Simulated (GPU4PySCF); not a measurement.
Computed shifts of a molecule C₉H₁₄O₃Si, PBE/pcSseg-1 run with GPU4PySCF, GIAO, gas phase, atoms alike by connectivity averaged where their shifts nearly agree, in ppm (number of nuclei): ¹³C: 141.0 (1), 138.0 (1), 134.3 (1), 132.2 (1), 131.8 (2), 54.0 (3). ²⁹Si: -48.1 (1). ¹H: 7.93 (1), 7.70 (1), 7.50 (2), 7.49 (1), 4.00 (3), 3.57 (6). References: ¹³C against TMS (σ = 182.0 ppm); ¹⁷O against H2O (σ = 334.3 ppm); ²⁹Si against TMS (σ = 335.4 ppm); ¹H against TMS (σ = 31.49 ppm), references at their B3LYP-D3(BJ)/def2-TZVP geometries, non-relativistic (references run with PySCF on processors). Geometry: ωB97X-D3(BJ)/def2-TZVP. Other conformers were not sampled.

### Question
Identify the compound among the candidates.
A. COC(=O)c1cc([Si](C)(C)C)co1
B. COC(=O)c1cocc1[Si](C)(C)C
C. CO[Si](OC)(OC)c1ccccc1
D. C#C/C(C=C)=C\[Si](OC)(OC)OC

### Answer
C, CO[Si](OC)(OC)c1ccccc1
